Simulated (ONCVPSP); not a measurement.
## Pseudopotentials across the periodic table

Generated with ld1.x 7.5 (TM, RRKJ, ultrasoft, PAW), atompaw 4.2 or ONCVPSP 4.0.1. The cutoff is in Ry: for ld1.x and atompaw files where the sum of valence levels is converged to 10 mRy in a Bessel basis, for ONCV files where the hardest occupied wave has 1 mHa per electron of residual kinetic energy. The error is the largest all-electron minus pseudo excitation energy over each file’s own four to seven test configurations (ionisations up to +4, promotions, holes and added fractions of an electron), all of which were solved. The labels leave out finer settings (local radius, basis sizes, second energies), which also bear on the numbers. Spin-polarised tests are not counted. The rows are a selection from randomly drawn settings: files with unsolved tests, undetermined cutoffs or missed reference levels are left out.

A true bound ghost makes a file unfit for plane-wave use even where its test errors are small: the radial tests pick states by their node count and pass the ghost by.

| element | potential | cutoff (Ry) | largest error (meV) | bound ghosts |
| --- | --- | --- | --- | --- |
| F | ONCV, PBEsol, scalar-relativistic, rc 0.55/1.25/1.25 (spd), local smoothed, core correction yes, reference 2s2 2p5, qcut 12.7/14/7, projectors 2/2/3 | 396 | +288 | s, d |
| Cl | ONCV, PBE, non-relativistic, rc 0.80/0.65 (sp), local smoothed, core correction yes, reference 2s2 2p6 3s1.5 3p5.5, qcut 16.7/23.3, projectors 3/2 | 397 | +3.9 | none |
| Cl | ONCV, BLYP, scalar-relativistic, rc 1.25/1.55/1.35 (spd), local smoothed, core correction yes, reference 3s2 3p5, qcut 5.1/5.9/7.2, projectors 2/2/2 | 50 | +59 | none |
| Cu | ONCV, PBEsol, scalar-relativistic, rc 1.05/1.20/0.85 (spd), local smoothed, core correction yes, reference 3s2 3p6 3d10, qcut 14/12.3/19.1, projectors 2/2/2 | 266 | -16 | none |
| Cu | ONCV, PBE, scalar-relativistic, rc 0.80/0.65/1.30 (spd), local smoothed, core correction yes, reference 3s2 3p6 3d10, qcut 10/11.1/12.7, projectors 2/2/3 | 391 | -116 | none |
| Ru | ONCV, PBE, scalar-relativistic, rc 1.40/1.90/2.05 (spd), local smoothed, core correction yes, reference 4s2 4p6 4d7 5s1, qcut 7.7/5.6/7.7, projectors 2/2/2 | 47 | +6.6 | none |
| Ir | ONCV, LDA (Perdew-Wang 92), fully relativistic, rc 1.70/1.80/1.60 (spd), local smoothed, core correction yes, reference 5s2 5p6 5d7.5 6s1.5, qcut 7.1/8.6/7.1, projectors 2/2/1 | 44 | +0.4 | none |

Problem. Fill in the row for As: ONCV, LDA (Perdew-Zunger), scalar-relativistic, rc 1.40/2.15/1.00/2.10 (spdf), local smoothed, core correction no, reference 3d10 4s1.75 4p3.25, qcut 4.5/4.3/17.3/5, projectors 2/3/1/1.

Solution. cutoff 224 Ry, largest error -12 meV, bound ghosts: s.

Problem. Fill in the row for Al: ONCV, BLYP, fully relativistic, rc 1.05/0.75 (sp), local smoothed, core correction no, reference 2s2 2p6 3s1.5, qcut 9.8/22.3, projectors 2/1.

Solution. cutoff 308 Ry, largest error -24 meV, bound ghosts: none.

Problem. Fill in the row for Ra: ONCV, LDA (Perdew-Wang 92), scalar-relativistic, rc 2.55/3.00/3.25 (spd), local smoothed, core correction yes, reference 6s2 6p6 7s1.5, qcut 3.9/5.8/3.4, projectors 2/1/2.

Solution. cutoff 17 Ry, largest error -4.2 meV, bound ghosts: none.

Timing: 10 timed runs behind this took 3.5 to 9.2 s of wall time each (median 5 s), on one thread (processor not recorded).
